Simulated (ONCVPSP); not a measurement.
**francium: ONCV pseudisation with PBE, non-relativistic reference atom.**

ONCVPSP 4.0.1 was run on this input:

```
# ATOM AND REFERENCE CONFIGURATION
# atsym  z   nc   nv     iexc    psfile
  Fr 87.00   13    4        4      upf
#
#   n    l    f
    1    0    2.00
    2    0    2.00
    2    1    6.00
    3    0    2.00
    3    1    6.00
    3    2   10.00
    4    0    2.00
    4    1    6.00
    4    2   10.00
    4    3   14.00
    5    0    2.00
    5    1    6.00
    5    2   10.00
    6    0    2.00
    6    1    6.00
    7    0    0.75
    7    1    0.25
#
# PSEUDOPOTENTIAL AND OPTIMIZATION
# lmax
    2
#
#   l,   rc,      ep,       ncon, nbas, qcut
    0    3.15    0.00    5    9    4.70
    1    4.00    0.00    4    9    2.80
    2    3.85    0.15    5    8    3.00
#
# LOCAL POTENTIAL
# lloc, lpopt,  rc(5),   dvloc0
    4    5    2.95    6.00
#
# VANDERBILT-KLEINMAN-BYLANDER PROJECTORs
# l, nproj, debl
    0    2    1.50
    1    2    2.50
    2    2    3.80
#
# MODEL CORE CHARGE
# icmod, fcfact, rcfact
    3    2.25    1.60
#
# LOG DERIVATIVE ANALYSIS
# epsh1, epsh2, depsh
   -2.00    5.00    0.02
#
# OUTPUT GRID
# rlmax, drl
    6.00    0.01
#
# TEST CONFIGURATIONS
# ncnf
    4
# nvcnf
#   n    l    f
    4
    6    0    2.00
    6    1    6.00
    7    0    1.00
    7    1    0.00
#
    4
    6    0    2.00
    6    1    6.00
    7    0    0.00
    7    1    0.00
#
    4
    6    0    2.00
    6    1    6.00
    7    0    0.50
    7    1    0.00
#
    5
    6    0    2.00
    6    1    6.00
    7    0    0.50
    7    1    0.00
    6    2    0.50
#
```

Command:

```bash
oncvpspnr.x < Fr.dat > Fr.out
```

The program printed (shortened: citation, most of the input echo, consistency checks and plot data are left out):

```
ONCVPSP  (Optimized Norm-Conservinng Vanderbilt PSeudopotential)
scalar-relativistic version 4.0.1

#   n    l    f        energy (Ha)
    1    0    2.00    -3.2853523E+03
    2    0    2.00    -5.6201488E+02
    2    1    6.00    -5.4254592E+02
    3    0    2.00    -1.3803034E+02
    3    1    6.00    -1.2863640E+02
    3    2   10.00    -1.1109547E+02
    4    0    2.00    -3.2919320E+01
    4    1    6.00    -2.8686342E+01
    4    2   10.00    -2.0829685E+01
    4    3   14.00    -1.0049529E+01
    5    0    2.00    -6.5256822E+00
    5    1    6.00    -4.9858987E+00
    5    2   10.00    -2.3691445E+00
    6    0    2.00    -8.4581709E-01
    6    1    6.00    -4.7230427E-01
    7    0    0.75    -7.6548691E-02
    7    1    0.25    -3.4093393E-02

Reference configufation results
  iterations    30
  all-electron total energy (Ha)   -2.24796596D+04

Begin loop to  construct optimized pseudo wave functions
and semi-local pseudopoentials for all angular momenta

Calculating optimized projector #   1

 for l=   0

    Fraction of norm inside rc  0.947804
    Optimizing pswf for qcut=   4.71 a_B^-1,  ecut=  11.08 Ha
    Residual kinetic energy error=  3.44D-07 Ha

    Energy error per electron        Cutoff
         Ha          eV             Ha
         0.01000     0.27211        5.17
         0.00100     0.02721        6.99
         0.00010     0.00272        8.38
         0.00001     0.00027        9.51

Calculating optimized projector #   2

 for l=   0

    Fraction of norm inside rc  0.049561
    Optimizing pswf for qcut=   4.71 a_B^-1,  ecut=  11.08 Ha
    Residual kinetic energy error=  1.31D-07 Ha

    Energy error per electron        Cutoff
         Ha          eV             Ha
         0.01000     0.27211        3.23
         0.00100     0.02721        5.70
         0.00010     0.00272        7.44
         0.00001     0.00027        8.79

Calculating optimized projector #   1

 for l=   1

    Fraction of norm inside rc  0.964979
    Optimizing pswf for qcut=   2.80 a_B^-1,  ecut=   3.93 Ha
    Residual kinetic energy error=  1.26D-05 Ha

    Energy error per electron        Cutoff
         Ha          eV             Ha
         0.01000     0.27211        2.13
         0.00100     0.02721        2.83
         0.00010     0.00272        3.60
         0.00001     0.00027        4.42

Calculating optimized projector #   2

 for l=   1

    Fraction of norm inside rc  0.038373
    Optimizing pswf for qcut=   2.80 a_B^-1,  ecut=   3.93 Ha
    Residual kinetic energy error=  1.22D-06 Ha

    Energy error per electron        Cutoff
         Ha          eV             Ha
         0.01000     0.27211        1.17
         0.00100     0.02721        2.09
         0.00010     0.00272        2.78
         0.00001     0.00027        3.52

WARNING wellstate: moderately localized bound state found for n= 6 l=  2
WARNING scattering state with energy  0.05000000
WARNING will be used for the first projector

   Wellstate for l =  2  n =  7
     eigenvalue =   0.0500
     asymptotic potential =   0.5500
     half-point radius = 22.0574

   Wellstate for l =  2  n = 11
     eigenvalue =   3.8500
     asymptotic potential =   4.3500
     half-point radius =  6.4753

Calculating optimized projector #   1

 for l=   2

    Fraction of norm inside rc  0.166789
    Optimizing pswf for qcut=   3.01 a_B^-1,  ecut=   4.52 Ha
    Residual kinetic energy error=  3.15D-06 Ha

    Energy error per electron        Cutoff
         Ha          eV             Ha
         0.01000     0.27211        1.60
         0.00100     0.02721        2.60
         0.00010     0.00272        3.46
         0.00001     0.00027        4.15

Calculating optimized projector #   2

 for l=   2

    Fraction of norm inside rc  0.188630
    Optimizing pswf for qcut=   3.01 a_B^-1,  ecut=   4.52 Ha
    Residual kinetic energy error=  2.69D-01 Ha

    Energy error per electron        Cutoff
         Ha          eV             Ha
         0.01000     0.27211        6.17
         0.00100     0.02721        7.72
         0.00010     0.00272       15.00
         0.00001     0.00027       21.30

Construct Vanderbilt / Kleinmman-Bylander projectors

B matrix Hermiticity error, ll=   0
   1   2    9.2024E-10

  Orthonormal projector coefficients -4.2894E+00 -1.5361E+00

B matrix Hermiticity error, ll=   1
   1   2   -4.7487E-10

  Orthonormal projector coefficients -4.1274E+00 -1.5504E+00

B matrix Hermiticity error, ll=   2
   1   2    6.7519E-08

  Orthonormal projector coefficients -3.6421E+00 -1.5148E+00

Model core correction analysis
  based on d2Exc/dn_idn_j

d2excae - all-electron derivatives

   -2.144100D-02   -1.891672D-02   -1.400243D-03   -6.304271D-04
   -1.891665D-02   -1.919488D-02   -2.457863D-03   -7.586074D-04
   -1.399107D-03   -2.454698D-03   -2.806324D-02   -2.438615D-02
   -6.299008D-04   -7.556234D-04   -2.431035D-02   -3.190403D-02

d2excps - pseudofunction derivatives with no core correction

   -2.716958D-02   -2.240420D-02   -1.823625D-03   -7.969419D-04
   -2.240486D-02   -2.086655D-02   -2.801216D-03   -8.652920D-04
   -1.822597D-03   -2.798082D-03   -2.809260D-02   -2.440035D-02
   -7.964642D-04   -8.623178D-04   -2.432455D-02   -3.190993D-02

rms 2nd derivative error    1.946393E-03

rmatch, rhocmatch    1.5554    1.5867

Teter function model core charge with specified parameters

d2excps - pseudofunction derivatives with core correction

   -2.030571D-02   -1.739485D-02   -1.439587D-03   -5.882099D-04
   -1.739491D-02   -1.695820D-02   -2.498238D-03   -7.075354D-04
   -1.438486D-03   -2.495133D-03   -2.798852D-02   -2.436790D-02
   -5.876821D-04   -7.045550D-04   -2.429228D-02   -3.189424D-02

rms 2nd derivative error    8.270761E-04

Pseudoatom total energy  -18.558524

Diagnostic tests using Vanderbilt-Kleinman-Bylander pseudopotentials
  1 or more projectors used as specified by nproj input data

   l    rcore       rmatch      e in        delta e   norm test  slope test

   0   3.1505775   3.2462358  -0.8458171   0.0000000   1.0000000   1.0000000
   0   3.1505775   3.2462358  -0.0765487   0.0000000   1.0000000   1.0000000

   1   4.0022977   4.1238161  -0.4723043  -0.0000000   0.9999999   0.9999999
   1   4.0022977   4.1238161  -0.0340934   0.0000000   1.0000000   1.0000000

   2   3.8611930   3.9784272   0.0500000   0.0000000   1.0000000   1.0000000
   2   3.8611930   3.9784272   3.8500000  -0.0000003   0.9999991   0.9999991

 Testing for bound ghosts
   n   l    E NL Schr. Eq   E Basis Diag.   E Cutoff

   1   0       -0.845817       -0.845795     35.35
   2   0       -0.076549       -0.058582     35.35

   2   1       -0.472304       -0.472254     24.82
   3   1       -0.034093       -0.020661     24.82

   3   2       -0.035488       -0.032208     23.19

 Testing for highly-localized positive-energy ghosts
       l    <radius>/rc     E Basis Diag.   E Cutoff

Test configuration 0

   n   l     f        eae           eps        diff
   1   0  2.0000-3285.35228075
   2   0  2.0000 -562.01487918
   2   1  6.0000 -542.54591755
   3   0  2.0000 -138.03033660
   3   1  6.0000 -128.63639740
   3   2 10.0000 -111.09546533
   4   0  2.0000  -32.91932039
   4   1  6.0000  -28.68634171
   4   2 10.0000  -20.82968536
   4   3 14.0000  -10.04952900
   5   0  2.0000   -6.52568223
   5   1  6.0000   -4.98589866
   5   2 10.0000   -2.36914445
   6   0  2.0000   -0.84581709   -0.84581709    0.00D+00
   6   1  6.0000   -0.47230427   -0.47230428   -1.73D-08
   7   0  0.7500   -0.07654869   -0.07654869    0.00D+00
   7   1  0.2500   -0.03409339   -0.03409339    0.00D+00

    Total energies and differences
      AE_ref= -2.24796596D+04  AE_tst= -2.24796596D+04  dif=  0.00D+00
      PS_ref= -1.85585237D+01  PS_tst= -1.85585237D+01  dif=  1.13D-09
      PSP excitation error= -1.13D-09

Test configuration 1

   n   l     f        eae           eps        diff
   1   0  2.0000-3285.34243637
   2   0  2.0000 -562.00502697
   2   1  6.0000 -542.53606976
   3   0  2.0000 -138.02047384
   3   1  6.0000 -128.62653528
   3   2 10.0000 -111.08560347
   4   0  2.0000  -32.90945796
   4   1  6.0000  -28.67647952
   4   2 10.0000  -20.81982329
   4   3 14.0000  -10.03966654
   5   0  2.0000   -6.51584057
   5   1  6.0000   -4.97606281
   5   2 10.0000   -2.35932589
   6   0  2.0000   -0.83607253   -0.83610478   -3.22D-05
   6   1  6.0000   -0.46277394   -0.46280043   -2.65D-05
   7   0  1.0000   -0.07158297   -0.07157616    6.80D-06

    Total energies and differences
      AE_ref= -2.24796596D+04  AE_tst= -2.24796702D+04  dif= -1.06D-02
      PS_ref= -1.85585237D+01  PS_tst= -1.85691157D+01  dif= -1.06D-02
      PSP excitation error= -1.71D-06

Test configuration 2

   n   l     f        eae           eps        diff
   1   0  2.0000-3285.52002782
   2   0  2.0000 -562.18257824
   2   1  6.0000 -542.71361307
   3   0  2.0000 -138.19802818
   3   1  6.0000 -128.80408994
   3   2 10.0000 -111.26316078
   4   0  2.0000  -33.08696630
   4   1  6.0000  -28.85398652
   4   2 10.0000  -20.99732869
   4   3 14.0000  -10.21717196
   5   0  2.0000   -6.69311791
   5   1  6.0000   -5.15329688
   5   2 10.0000   -2.53641719
   6   0  2.0000   -1.01191617   -1.01192892   -1.27D-05
   6   1  6.0000   -0.63697840   -0.63701422   -3.58D-05

    Total energies and differences
      AE_ref= -2.24796596D+04  AE_tst= -2.24795388D+04  dif=  1.21D-01
      PS_ref= -1.85585237D+01  PS_tst= -1.84376883D+01  dif=  1.21D-01
      PSP excitation error= -3.11D-05

Test configuration 3

   n   l     f        eae           eps        diff
   1   0  2.0000-3285.42515429
   2   0  2.0000 -562.08772789
   2   1  6.0000 -542.61876829
   3   0  2.0000 -138.10317453
   3   1  6.0000 -128.70923620
   3   2 10.0000 -111.16830542
   4   0  2.0000  -32.99214093
   4   1  6.0000  -28.75916201
   4   2 10.0000  -20.90250515
   4   3 14.0000  -10.12234835
   5   0  2.0000   -6.59843641
   5   1  6.0000   -5.05864257
   5   2 10.0000   -2.44185154
   6   0  2.0000   -0.91814581   -0.91815264   -6.83D-06
   6   1  6.0000   -0.54429708   -0.54430980   -1.27D-05
   7   0  0.5000   -0.13040566   -0.13042252   -1.69D-05

    Total energies and differences
      AE_ref= -2.24796596D+04  AE_tst= -2.24796200D+04  dif=  3.96D-02
      PS_ref= -1.85585237D+01  PS_tst= -1.85189123D+01  dif=  3.96D-02
      PSP excitation error= -1.79D-06

Test configuration 4

   n   l     f        eae           eps        diff
   1   0  2.0000-3285.33069694
   2   0  2.0000 -561.99289365
   2   1  6.0000 -542.52395937
   3   0  2.0000 -138.00838393
   3   1  6.0000 -128.61444590
   3   2 10.0000 -111.07348597
   4   0  2.0000  -32.89737602
   4   1  6.0000  -28.66439642
   4   2 10.0000  -20.80773300
   4   3 14.0000  -10.02757721
   5   0  2.0000   -6.50367219
   5   1  6.0000   -4.96386680
   5   2 10.0000   -2.34698386
   6   0  2.0000   -0.82361081   -0.82379450   -1.84D-04
   6   1  6.0000   -0.45133778   -0.45143773   -1.00D-04
   7   0  0.5000   -0.06670024   -0.06675048   -5.02D-05
   6   2  0.5000   -0.02346607   -0.02339113    7.49D-05

    Total energies and differences
      AE_ref= -2.24796596D+04  AE_tst= -2.24796488D+04  dif=  1.08D-02
      PS_ref= -1.85585237D+01  PS_tst= -1.85476321D+01  dif=  1.09D-02
      PSP excitation error= -4.34D-05
```

oncvpspnr.x prints “scalar-relativistic version” in its banner although the run is non-relativistic.

The run took about 6.1 s on one core of a shared server CPU.
